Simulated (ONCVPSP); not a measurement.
## Building the ONCV potential for H (Z = 1) (PBEsol, scalar-relativistic).

The input file (ONCVPSP 4.0.1):

```
# ATOM AND REFERENCE CONFIGURATION
# atsym  z   nc   nv     iexc    psfile
  H 1.00    0    1  -116133      upf
#
#   n    l    f
    1    0    1.00
#
# PSEUDOPOTENTIAL AND OPTIMIZATION
# lmax
    1
#
#   l,   rc,      ep,       ncon, nbas, qcut
    0    1.50    0.00    5    9    8.60
    1    1.20    0.03    4    9    6.40
#
# LOCAL POTENTIAL
# lloc, lpopt,  rc(5),   dvloc0
    4    5    1.05    0.00
#
# VANDERBILT-KLEINMAN-BYLANDER PROJECTORs
# l, nproj, debl
    0    3    0.90
    1    1    1.80
#
# MODEL CORE CHARGE
# icmod, fcfact, rcfact
    0    0.00    0.00
#
# LOG DERIVATIVE ANALYSIS
# epsh1, epsh2, depsh
   -2.00    5.00    0.02
#
# OUTPUT GRID
# rlmax, drl
    6.00    0.01
#
# TEST CONFIGURATIONS
# ncnf
    1
# nvcnf
#   n    l    f
    1
    1    0    0.50
#
```

Command:

```bash
oncvpsp.x < H.dat > H.out
```

Resulting log (shortened: citation, most of the input echo, consistency checks and plot data are left out):

```
ONCVPSP  (Optimized Norm-Conservinng Vanderbilt PSeudopotential)
scalar-relativistic version 4.0.1

#   n    l    f        energy (Ha)
    1    0    1.00    -2.3269623E-01

Reference configufation results
  iterations    20
  all-electron total energy (Ha)   -4.49898245D-01

Begin loop to  construct optimized pseudo wave functions
and semi-local pseudopoentials for all angular momenta

   Wellstate for l =  0  n =  2
     eigenvalue =   0.6673
     asymptotic potential =   1.1673
     half-point radius =  3.3699

   Wellstate for l =  0  n =  3
     eigenvalue =   1.5673
     asymptotic potential =   2.0673
     half-point radius =  3.8801

Calculating optimized projector #   1

 for l=   0

    Fraction of norm inside rc  0.524543
    Optimizing pswf for qcut=   8.59 a_B^-1,  ecut=  36.92 Ha
    Residual kinetic energy error=  6.64D-08 Ha

    Energy error per electron        Cutoff
         Ha          eV             Ha
         0.01000     0.27211        7.67
         0.00100     0.02721       15.08
         0.00010     0.00272       21.86
         0.00001     0.00027       27.52

Calculating optimized projector #   2

 for l=   0

    Fraction of norm inside rc  0.213551
    Optimizing pswf for qcut=   8.59 a_B^-1,  ecut=  36.92 Ha
    Residual kinetic energy error=  2.21D-07 Ha

    Energy error per electron        Cutoff
         Ha          eV             Ha
         0.01000     0.27211        8.59
         0.00100     0.02721       16.14
         0.00010     0.00272       23.31
         0.00001     0.00027       29.23

Calculating optimized projector #   3

 for l=   0

    Fraction of norm inside rc  0.113641
    Optimizing pswf for qcut=   8.59 a_B^-1,  ecut=  36.92 Ha
    Residual kinetic energy error=  5.26D-07 Ha

    Energy error per electron        Cutoff
         Ha          eV             Ha
         0.01000     0.27211        9.05
         0.00100     0.02721       16.84
         0.00010     0.00272       24.40
         0.00001     0.00027       30.56

   Wellstate for l =  1  n =  2
     eigenvalue =   0.0300
     asymptotic potential =   0.5300
     half-point radius = 27.4113

Calculating optimized projector #   1

 for l=   1

    Fraction of norm inside rc  0.001745
    Optimizing pswf for qcut=   6.38 a_B^-1,  ecut=  20.38 Ha
    Residual kinetic energy error=  6.52D-08 Ha

    Energy error per electron        Cutoff
         Ha          eV             Ha
         0.01000     0.27211        0.20
         0.00100     0.02721        0.80
         0.00010     0.00272        2.51
         0.00001     0.00027        6.53

Construct Vanderbilt / Kleinmman-Bylander projectors

B matrix Hermiticity error, ll=   0
   1   2    1.6135E-05
   1   3   -2.7163E-05
   2   3    1.4931E-05

  Orthonormal projector coefficients -2.3780E+00 -1.0020E+00 -1.8463E-01

Pseudoatom total energy   -0.449490

Diagnostic tests using Vanderbilt-Kleinman-Bylander pseudopotentials
  1 or more projectors used as specified by nproj input data

   l    rcore       rmatch      e in        delta e   norm test  slope test

   0   1.5062212   1.5519534  -0.2326962  -0.0000011   1.0000093   1.0000150
   0   1.5062212   1.5519534   0.6673038  -0.0000018   1.0000435   1.0000435
   0   1.5062212   1.5519534   1.5673038  -0.0000044   1.0000728   1.0000728

   1   1.2071562   1.2438081   0.0300000   0.0000025   1.0000002   1.0000002

 Testing for bound ghosts
   n   l    E NL Schr. Eq   E Basis Diag.   E Cutoff

   1   0       -0.232697       -0.219717    196.67

 Testing for highly-localized positive-energy ghosts
       l    <radius>/rc     E Basis Diag.   E Cutoff

Test configuration 0

   n   l     f        eae           eps        diff
   1   0  1.0000   -0.23269623   -0.23269729   -1.06D-06

    Total energies and differences
      AE_ref= -4.49898245D-01  AE_tst= -4.49898245D-01  dif=  0.00D+00
      PS_ref= -4.49490210D-01  PS_tst= -4.49490210D-01  dif=  5.55D-17
      PSP excitation error= -5.55D-17

Test configuration 1

   n   l     f        eae           eps        diff
   1   0  0.5000   -0.45654404   -0.45620964    3.34D-04

    Total energies and differences
      AE_ref= -4.49898245D-01  AE_tst= -2.78739186D-01  dif=  1.71D-01
      PS_ref= -4.49490210D-01  PS_tst= -2.78396069D-01  dif=  1.71D-01
      PSP excitation error=  6.49D-05
```

The run took about 2.6 s on one core of a shared server CPU.
